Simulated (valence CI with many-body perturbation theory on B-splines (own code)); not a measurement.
## Rf⁷²⁺: key properties

Level of theory: configuration interaction combined with many-body perturbation theory (CI+MBPT): four valence electrons over a frozen Dirac-Fock core [Ar] 3d10, radial functions for each j: 11 s, 11 p, 9 d, 7 f, 5 g, 2 h, 1 i, with the one-electron correlation potential Σ1, the two-electron term Σ2, the three-electron term Σ3, Breit, model QED; selected CI, second order for the rest (own B-spline code, finite nucleus).

No measured spectrum was set against this ion. As an estimate, large intervals hold to a few tenths of a per cent, small ones and those within an open d or f shell to about a per cent.

Levels are named by their leading jj configuration (3d3/2^4 stands for four electrons in 3d with j = 3/2), which in mixed levels can hold well under half, so a name can repeat and another be missing.

Rates and lifetimes use the calculated energies. Strong lines usually hold to 10 to 20 %, long lifetimes can be off by a factor of two.

Question: What is the ground level?

Answer: (4s^2 4p1/2^2) J=0, composition 68 % 4s2 4p2 3P + 32 % 4s2 4p2 1S.

Question: What is the ionisation energy?

Answer: 6101.4 eV; NIST lists 6100 ± 70 eV (theoretical).

Question: Name the longest-lived excited levels whose lifetime is computed, and their main decay.

Answer: (4s^2 4p1/2 4p3/2) J=2 at 617.6 eV lives 4.32 ns, mostly by E2 to (4s^2 4p1/2^2) J=0; (4s^2 4p1/2 4p3/2) J=1 at 611.1 eV lives 774 ps, mostly by M1 to (4s^2 4p1/2^2) J=0.

Question: What are the static dipole polarisabilities of the lowest levels?

Answer: (4s^2 4p1/2^2) J=0 0.00338 bohr³, of which the core gives 0.000385.

Question: How well does LS coupling describe the low levels?

Answer: Among the lowest 20 levels the leading LS term, summed over configurations, holds 54 % on average. For single configurations the figures are 53 % in LS and 99 % in jj coupling. Terms mix most in the J = 2 level at 1205.5 eV, where the leading one holds 26 %.

Question: Where does the other parity begin?

Answer: At (4s 4p1/2^2 4p3/2) J=2, 796.8 eV.

Cost: the run behind this took 3.1 min of wall time on one thread of Arm Neoverse V2. The host was shared with other jobs, which can slow a run.
